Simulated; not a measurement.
Consider the formal hydrolysis of a B–F bond: `FBC(F)Cl` + H₂O → `OBC(F)Cl` + H–F.

Program: an electronic-structure code. Geometries: PBE0-D4/def2-TZVP. ΔE: electronic, gas phase. CCSD(T)/CBS adds triple-zeta CCSD(T) − MP2 to the extrapolated MP2 energy (def2 sets, frozen cores). This one scheme is used for every species. DFT in def2-TZVPP. One conformer a species, not always the lowest.

```json
{"species": "`FBC(F)Cl`", "LDA (SPW92) energy (Eh)": "-720.81745"}
{"species": "H₂O", "LDA (SPW92) energy (Eh)": "-75.90194"}
{"species": "`OBC(F)Cl`", "LDA (SPW92) energy (Eh)": "-696.88548"}
{"species": "H–F", "LDA (SPW92) energy (Eh)": "-99.83933"}
```

Work out ΔE.

ΔE = (-696.88548) + (-99.83933) − (-720.81745) − (-75.90194) = -0.00542 Eh = -14.2 kJ/mol. CCSD(T)/CBS gives -10.8 kJ/mol.

Largest T1 diagnostic among the species: 0.013.

Leaving LDA and LC-ωPBE aside and taking each functional with its dispersion term where it has one, the values, not all of them listed here, spread over 5.5 kJ/mol, from PBE-QIDH to B97M-V. LDA lies −7.0 kJ/mol from PBE without D4. In def2-TZVPP, CCSD(T) changes the Hartree–Fock value by −10.8 kJ/mol (the triples alone add −1.2 kJ/mol) and MP2 changes it by −12.5 kJ/mol.

Wall times of runs on species here (2 to 8 atoms): PBE0-D4/def2-TZVPP single point (4 runs), 0.15 to 3.6 s each; PBE0-D4/def2-TZVP vibrational analysis (4 runs), 0.8 s to 2.3 min each. They ran on 2 threads of Arm Neoverse V1 (where recorded). Some hosts were shared, so the times are rough. The program was a development build.
